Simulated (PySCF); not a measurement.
Structure from NMR data

An unknown has the formula C₄H₁₁NO₂Si₂. Its calculated NMR data are:

$^{1}$H NMR (600 MHz, computed): δ 7.45 (m, 1H), 6.08 (br s, 1H), 5.97 (d, 1H), 4.74 (s, 6H), 3.80 (d, 2H).

$^{13}$C{$^{1}$H} NMR (computed): δ 170.8 (C), 158.7 (CH), 125.5 (CH), 56.7 (CH2).

Calculated, not measured (PySCF): GFN2-xTB geometry, σ from GIAO-PBE0/pcSseg-1. Averaged over atoms made equivalent by symmetry, fast rotation or ring inversion, a single conformation, no relativistic terms, isolated molecule.

Shifts are taken against calculated references (same method and geometry level): $^{1}$H and $^{13}$C against TMS.

Question: Choose the structure that fits.
A. C[SiH2]O[SiH2]/N=C(\C)C=O
B. O=C(O)/C=C/CN([SiH3])[SiH3]
C. C=C([SiH2]N)C(=O)CO[SiH3]

Answer: B. 

1. Rings plus π bonds: 2 (no ring in the answer).
2. 4 carbon signals for 4 carbons: no two carbons are equivalent.
3. Carbon types of the structure: 1 × C, 2 × CH, 1 × CH2, leaving 7 H on heteroatoms.
4. δC 170.8: carboxylic acid carbon; it is a carbonyl in resonance with an O or N lone pair, the region of acids, esters and amides.
5. δC 158.7: β carbon of a C=C–C=O unit; conjugation with the carbonyl draws π density from the β position.
6. δC 125.5: α carbon of a C=C–C=O unit; the olefinic region.
7. δH 7.45: hydrogen on a β carbon of a C=C–C=O unit; attached to an sp2 carbon and in the plane of the double bond.
8. δH 5.97: hydrogen on an α carbon of a C=C–C=O unit; olefinic region.

The others: C=C([SiH2]N)C(=O)CO[SiH3] would give 5 signals for carbon-bound and other non-exchanging H, not 4; C[SiH2]O[SiH2]/N=C(\C)C=O would give 5 signals for carbon-bound and other non-exchanging H, not 4.

OH/NH shifts are gas-phase values; hydrogen bonding in solution moves them, usually downfield. Shifts are as computed. Against solution values, carbons near 30 ppm lie about +3 ppm off and those near 130 ppm about +5 ppm. Of 1309 compounds with measured shifts, 239 miss one by over three times the rms of a fit or turn the order of signals round; such compounds aren't used in these exercises. Hydrogen bonding in solution deshields acid and N–H amide carbonyl carbons by as much as 10 ppm beyond these values. No couplings were computed; multiplicities are counted from neighbouring protons, with m where these are inequivalent, close in shift, in a saturated or five-membered ring or joined by F or P, and br s for small geminal =CH2 splittings.

Timing: 3 timed runs behind this (PBE0/pcSseg-1 NMR shielding; inputs of 20 atoms) took 85 to 93 s of wall time each, on one thread of Arm Neoverse N1. The hosts were shared with other jobs, which can slow a run.
